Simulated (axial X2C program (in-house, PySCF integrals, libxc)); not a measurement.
## NaFr: cheaper levels and CCSD(T), two-component

Computed with an in-house all-electron X2C program for linear molecules (integrals from PySCF). Two-component (2c) means X2C with spin–orbit coupling and atomic mean-field two-electron Coulomb and Gaunt terms. Basis: Fr dyall-cv3z [16s18p12d6f1g], Na dyall-cv3z [9s8p5d2f] (cores contracted in-house); Gaussian nuclei, density fitting, unrestricted open shells. Masses: Fr 223.020 u, Na 22.990 u.

State: Ω = 0 (closed shell); fragments Fr + Na.

```json
{"level": "PBE0", "Re (Å)": "3.878", "ωe (cm⁻¹)": "96.3", "De (eV)": "0.557"}
{"level": "HF", "Re (Å)": "4.089", "ωe (cm⁻¹)": "89.9", "De (eV)": "-0.101"}
{"level": "MP2", "Re (Å)": "3.874", "ωe (cm⁻¹)": "98.7", "De (eV)": "0.359"}
{"level": "CCSD", "Re (Å)": "3.928", "ωe (cm⁻¹)": "95.1", "De (eV)": "0.519"}
{"level": "r2SCAN", "Re (Å)": "3.934", "ωe (cm⁻¹)": "93.0", "De (eV)": "0.440"}
```

Correlated methods: 10 electrons correlated (number of frozen shells: Fr 5 s, 4 p, 3 d, 1 f; Na 2 s, 1 p), 318 virtual spin orbitals or spinors in MP2, 90 natural virtuals in coupled cluster.

CCSD(T), same Hamiltonian and basis:

Re = 3.913 Å, ωe = 94.4 cm⁻¹, De = 0.55 eV; T1 = 0.023 (Lee–Taylor normalisation).

(1) Give the differences from CCSD(T) in the columns below.

Occupations by symmetry block were frozen at the best pattern of an incomplete PBE0 search. The closed shell is kept restricted, so the energy runs too high when the bond is stretched far. De is counted from the lowest determinant-based energies of the atoms at the same level, without counterpoise correction. CCSD and (T) use frozen natural virtuals with an MP2 correction for the truncation; (T) itself is uncorrected, so its De runs slightly low. With the outer-core shells frozen, correlated bond lengths of heavy atoms tend to come out a few hundredths of an ångström too long.

Answers

(1) 

```json
{"level": "PBE0", "ΔRe (Å)": "-0.035", "Δωe (cm⁻¹)": "1.9", "ΔDe (eV)": "0.01"}
{"level": "HF", "ΔRe (Å)": "0.176", "Δωe (cm⁻¹)": "-4.5", "ΔDe (eV)": "-0.65"}
{"level": "MP2", "ΔRe (Å)": "-0.039", "Δωe (cm⁻¹)": "4.3", "ΔDe (eV)": "-0.19"}
{"level": "CCSD", "ΔRe (Å)": "0.015", "Δωe (cm⁻¹)": "0.7", "ΔDe (eV)": "-0.03"}
{"level": "r2SCAN", "ΔRe (Å)": "0.021", "Δωe (cm⁻¹)": "-1.4", "ΔDe (eV)": "-0.11"}
```

Cost: 5 timed runs behind this (inputs of 2 atoms) needed 7.1 to 29 s of wall time each (median 8.6 s), on one thread of Arm Neoverse V1. The hosts were shared with other jobs, which can slow a run.
